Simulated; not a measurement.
Relaxation of [ScH4]− (start shape: seesaw). Method: PBE/def2-TZVPD, restricted.

Input:
```yaml
crystal:
  periodic: [false, false, false]
  atoms:
    - { symbol: Sc, position_ang: [-0.2064, -0.3575, 0.0] }
    - { symbol: H, position_ang: [-0.2064, -0.3575, 2.064] }
    - { symbol: H, position_ang: [-0.2064, -0.3575, -2.064] }
    - { symbol: H, position_ang: [1.8576, -0.3575, 0.0] }
    - { symbol: H, position_ang: [-1.2384, 1.43, 0.0] }
basis:
  gaussian: { orbitals: def2-TZVPD }
hamiltonian:
  xc: pbe
total_charge: -1
magnetization:
  spin_polarized: false
relax:
  f_tol: 0.004
  max_steps: 150
  escape_saddle: false
```

Output:

```
[...]
integrals: 0.02 GiB planned
675 factors; their error is unknown
mean field: 0.18 GiB planned
mean field evaluation 1: about -20754.7050 eV, gradient 2.1e1 eV
mean field evaluation 2: about -20677.7184 eV, gradient 1.8e2 eV
mean field evaluation 4: about -20756.6453 eV, gradient 3.2e0 eV
mean field evaluation 8: about -20756.6672 eV, gradient 3.6e-2 eV
mean field evaluation 16: about -20756.6673 eV, gradient 1.4e-5 eV
mean field -20756.66725424 eV, -762.7934522191 hartree, gradient 1.4e-5 eV, S^2 0.000000; 0 other end points of the search recorded, 0 dependent functions left out
the calculation of the forces begins
reference -20756.66731217 eV, -762.7934543479 hartree; 13, 13 occupied and 71, 71 virtual orbitals, 675 factors
relax step   1: F+E_penalty+E_count = -20756.66725424 eV  Δ(F+E_penalty+E_count) = +0.000e0 eV  max|allowed force component| = 1.847e0 eV/Å  Δτ_max = 0.0000 Å  (27 SCF iters, accepted)
these checks for a lower state are left out or cut short: starts, cluster_reference, orbital_swaps, neighbouring_geometries, increment
integrals: 0.02 GiB planned
675 factors; their error is unknown
mean field: 0.18 GiB planned
mean field -20757.16120447 eV, -762.8116045550 hartree, gradient 3.9e-6 eV, S^2 0.000000; 0 other end points of the search recorded, 0 dependent functions left out
the calculation of the forces begins
reference -20757.16126219 eV, -762.8116066764 hartree; 13, 13 occupied and 71, 71 virtual orbitals, 675 factors
relax step   2: F+E_penalty+E_count = -20757.16120447 eV  Δ(F+E_penalty+E_count) = -4.940e-1 eV  max|allowed force component| = 5.454e-1 eV/Å  Δτ_max = 0.1950 Å  (33 SCF iters, accepted)
these checks for a lower state are left out or cut short: starts, cluster_reference, orbital_swaps, neighbouring_geometries, increment
integrals: 0.02 GiB planned
675 factors; their error is unknown
mean field: 0.18 GiB planned
mean field evaluation 32: about -20757.4736 eV, gradient 4.3e-4 eV
mean field -20757.47360277 eV, -762.8230849809 hartree, gradient 2.7e-6 eV, S^2 0.000000; 0 other end points of the search recorded, 0 dependent functions left out
the calculation of the forces begins
reference -20757.47366213 eV, -762.8230871622 hartree; 13, 13 occupied and 71, 71 virtual orbitals, 675 factors
relax step   3: F+E_penalty+E_count = -20757.47360277 eV  Δ(F+E_penalty+E_count) = -3.124e-1 eV  max|allowed force component| = 3.861e-1 eV/Å  Δτ_max = 0.2000 Å  (34 SCF iters, accepted)
these checks for a lower state are left out or cut short: starts, cluster_reference, orbital_swaps, neighbouring_geometries, increment
integrals: 0.02 GiB planned
675 factors; their error is unknown
mean field: 0.18 GiB planned
mean field -20757.71171635 eV, -762.8318354936 hartree, gradient 2.5e-5 eV, S^2 0.000000; 0 other end points of the search recorded, 0 dependent functions left out
the calculation of the forces begins
reference -20757.71177725 eV, -762.8318377316 hartree; 13, 13 occupied and 71, 71 virtual orbitals, 675 factors
relax step   4: F+E_penalty+E_count = -20757.71171635 eV  Δ(F+E_penalty+E_count) = -2.381e-1 eV  max|allowed force component| = 3.230e-1 eV/Å  Δτ_max = 0.1949 Å  (33 SCF iters, accepted)
these checks for a lower state are left out or cut short: starts, cluster_reference, orbital_swaps, neighbouring_geometries, increment
integrals: 0.02 GiB planned
675 factors; their error is unknown
mean field: 0.18 GiB planned
mean field -20757.86932578 eV, -762.8376275334 hartree, gradient 2.3e-5 eV, S^2 0.000000; 0 other end points of the search recorded, 0 dependent functions left out
the calculation of the forces begins
reference -20757.86938795 eV, -762.8376298179 hartree; 13, 13 occupied and 71, 71 virtual orbitals, 675 factors
relax step   5: F+E_penalty+E_count = -20757.86932578 eV  Δ(F+E_penalty+E_count) = -1.576e-1 eV  max|allowed force component| = 1.782e-1 eV/Å  Δτ_max = 0.2000 Å  (33 SCF iters, accepted)
these checks for a lower state are left out or cut short: starts, cluster_reference, orbital_swaps, neighbouring_geometries, increment
integrals: 0.02 GiB planned
675 factors; their error is unknown
mean field: 0.18 GiB planned
mean field -20757.91585433 eV, -762.8393374257 hartree, gradient 7.2e-6 eV, S^2 0.000000; 0 other end points of the search recorded, 0 dependent functions left out
the calculation of the forces begins
reference -20757.91591694 eV, -762.8393397267 hartree; 13, 13 occupied and 71, 71 virtual orbitals, 675 factors
relax step   6: F+E_penalty+E_count = -20757.91585433 eV  Δ(F+E_penalty+E_count) = -4.653e-2 eV  max|allowed force component| = 1.202e-2 eV/Å  Δτ_max = 0.1726 Å  (28 SCF iters, accepted)
these checks for a lower state are left out or cut short: starts, cluster_reference, orbital_swaps, neighbouring_geometries, increment
integrals: 0.02 GiB planned
675 factors; their error is unknown
mean field: 0.18 GiB planned
mean field evaluation 64: about -20757.9159 eV, gradient 7.7e-2 eV
mean field -20757.91594070 eV, -762.8393405998 hartree, gradient 2.4e-5 eV, S^2 0.000000; 0 other end points of the search recorded, 0 dependent functions left out
the calculation of the forces begins
reference -20757.91600326 eV, -762.8393428991 hartree; 13, 13 occupied and 71, 71 virtual orbitals, 675 factors
relax step   7: F+E_penalty+E_count = -20757.91594070 eV  Δ(F+E_penalty+E_count) = -8.637e-5 eV  max|allowed force component| = 1.385e-2 eV/Å  Δτ_max = 0.0087 Å  (27 SCF iters, accepted)
these checks for a lower state are left out or cut short: starts, cluster_reference, orbital_swaps, neighbouring_geometries, increment
integrals: 0.02 GiB planned
675 factors; their error is unknown
mean field: 0.18 GiB planned
mean field -20757.91598740 eV, -762.8393423163 hartree, gradient 5.9e-5 eV, S^2 0.000000; 0 other end points of the search recorded, 0 dependent functions left out
the calculation of the forces begins
reference -20757.91605000 eV, -762.8393446167 hartree; 13, 13 occupied and 71, 71 virtual orbitals, 675 factors
relax step   8: F+E_penalty+E_count = -20757.91598740 eV  Δ(F+E_penalty+E_count) = -4.671e-5 eV  max|allowed force component| = 3.848e-4 eV/Å  Δτ_max = 0.0018 Å  (19 SCF iters, accepted)
integrals: 0.02 GiB planned
675 factors; their error is unknown
mean field: 0.18 GiB planned
mean field -20757.91598740 eV, -762.8393423163 hartree, gradient 5.9e-5 eV, S^2 0.000000; 1 other end points of the search recorded, 0 dependent functions left out
the calculation of the forces begins
reference -20757.91605000 eV, -762.8393446167 hartree; 13, 13 occupied and 71, 71 virtual orbitals, 675 factors
Total energy: -20757.91605000 eV, -762.8393446167 hartree
Atom 0 at     0.000012     0.000021     0.000000 Å, force    -0.000222    -0.000385     0.000000 eV/Å
Atom 1 at    -0.550413    -0.953338     1.556856 Å, force    -0.000017    -0.000029     0.000044 eV/Å
Atom 2 at    -0.550413    -0.953338    -1.556856 Å, force    -0.000017    -0.000029    -0.000044 eV/Å
Atom 3 at     1.898665     0.174907    -0.000000 Å, force     0.000362     0.000086     0.000000 eV/Å
Atom 4 at    -0.797851     1.731749    -0.000000 Å, force    -0.000106     0.000356    -0.000000 eV/Å
Dipole moment:     0.000036     0.000063     0.000000 e Å
```

Vibrations at the relaxed geometry, end of the output:

```
integrals: 0.02 GiB planned
675 factors; their error is unknown
mean field: 0.18 GiB planned
mean field -20757.91598598 eV, -762.8393422638 hartree, gradient 2.2e-6 eV, S^2 0.000000; 0 other end points of the search recorded, 0 dependent functions left out
the calculation of the forces begins
reference -20757.91604880 eV, -762.8393445726 hartree; 13, 13 occupied and 71, 71 virtual orbitals, 675 factors
Total energy: -20757.91605078 eV, -762.8393446455 hartree
Atom 0 at     0.000012     0.000021     0.000000 Å, force    -0.000223    -0.000386    -0.000000 eV/Å
Atom 1 at    -0.550413    -0.953338     1.556856 Å, force    -0.000017    -0.000029     0.000038 eV/Å
Atom 2 at    -0.550413    -0.953338    -1.556856 Å, force    -0.000017    -0.000029    -0.000038 eV/Å
Atom 3 at     1.898664     0.174906     0.000000 Å, force     0.000358     0.000089    -0.000000 eV/Å
Atom 4 at    -0.797851     1.731749     0.000000 Å, force    -0.000102     0.000355     0.000000 eV/Å
Dipole moment:     0.000036     0.000063    -0.000000 e Å
Vibrations: 492.92 492.94 492.95 499.85 499.87 1278.28 1278.34 1278.41 1410.72 cm⁻¹, zero-point energy 0.478844 eV
```

Outcome: the intended bonds are there, in a shape that is tetrahedral; minimum. Bonds are judged by distance (1.2 times the sum of covalent radii, 1.32 for bridging hydrogen, 1.5 where pieces are held stiffly; atoms across a flat four-ring of two O, N, S or halogen bridges, and doubly bridged s-block atoms, are not joined).
